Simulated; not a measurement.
`C[CH2][In]([OH])[Cl]` + H–F → `C[CH2][In]([F])[Cl]` + H₂O at 700 K and 1 bar (ligand exchange at the In–O bond).

Isolated molecules relaxed with PBE0-D4/def2-TZVP; ΔE leaves out vibrations. CCSD(T)/CBS is the MP2 limit (def2-TZVPP, def2-QZVPP) plus CCSD(T) − MP2 in def2-TZVPP, frozen cores. This one scheme is used for every species. Elements past krypton have def2 core potentials. For In outer-core shells are correlated without core-valence functions, which leaves a few kJ/mol of doubt a bond. Each species was taken in one conformer, which may not be the lowest.

```tsv
species	CCSD(T)/CBS energy (Eh)	H − E (kJ/mol)	S (J/(mol·K))
`C[CH2][In]([OH])[Cl]`	-804.55778	292.2	528.2
H–F	-100.39570	45.2	198.5
`C[CH2][In]([F])[Cl]`	-828.58684	256.1	510.8
H₂O	-76.37941	80.5	218.4
```

H − E and S are ideal-gas, rigid-rotor, harmonic terms from PBE0-D4/def2-TZVP, for one conformer and one mirror image of each species. 1 Eh = 2625.50 kJ/mol, R = 8.31446 J/(mol·K).

Problem. By hand: ΔE, ΔH, ΔS and ΔG.

Solution. ΔE = (-828.58684) + (-76.37941) − (-804.55778) − (-100.39570) = -0.01277 Eh = -33.5 kJ/mol. Δ(H − E) = 256.1 + 80.5 − 292.2 − 45.2 = -0.8, so ΔH = -34.3 kJ/mol. ΔS = 510.8 + 218.4 − 528.2 − 198.5 = 2.5 J/(mol·K). ΔG = -34.3 − 700 × (2.5)/1000 = -36.0 kJ/mol.

Problem. By hand: the equilibrium constant, and the temperature at which ΔG would vanish if ΔH and ΔS stayed fixed.

Solution. log₁₀ K = −ΔG/(RT ln 10) = 2.7. ΔH and −TΔS have one sign here, so there is no such temperature.

The number of gas molecules stays the same, so ΔS is small and ΔH decides. A doubt of 5 kJ/mol in ΔE shifts log₁₀ K by 0.4 here. Other conformers and mirror images would add mixing entropy, several J/(mol·K) or more a flexible species. Modes under 60 cm⁻¹, often nearly free rotors, make the harmonic entropy too high. These are equilibria of isolated gas molecules and say nothing of rates. Largest T1 diagnostic: 0.014 (customary marks: 0.02 for closed shells, 0.045 for open ones).

ΔS is within the doubt of such terms, so its sign, and with it that verdict, could turn.

Wall times of runs on species here (2 to 11 atoms): CCSD(T)/def2-QZVPP single point (2 runs), 0.75 to 1.4 s each on 2 threads; PBE0-D4/def2-TZVPP single point (4 runs), 0.15 to 4.9 s each on 2 to 4 threads; MP2/def2-QZVPP single point (2 runs), 25 s each on 4 threads; PBE0-D4/def2-TZVP relaxation (4 runs), 0.76 s to 2.6 min each on 2 to 4 threads; PBE0-D4/def2-TZVP vibrational analysis (4 runs), 0.8 s to 3.3 min each on 2 to 4 threads; CCSD(T)/def2-TZVPP single point (4 runs), 0.25 s to 5.2 min each on 2 to 4 threads. They ran on AMD EPYC 7B13 or Arm Neoverse V2 (where recorded). Some hosts were shared, so the times are rough. The program was a development build.
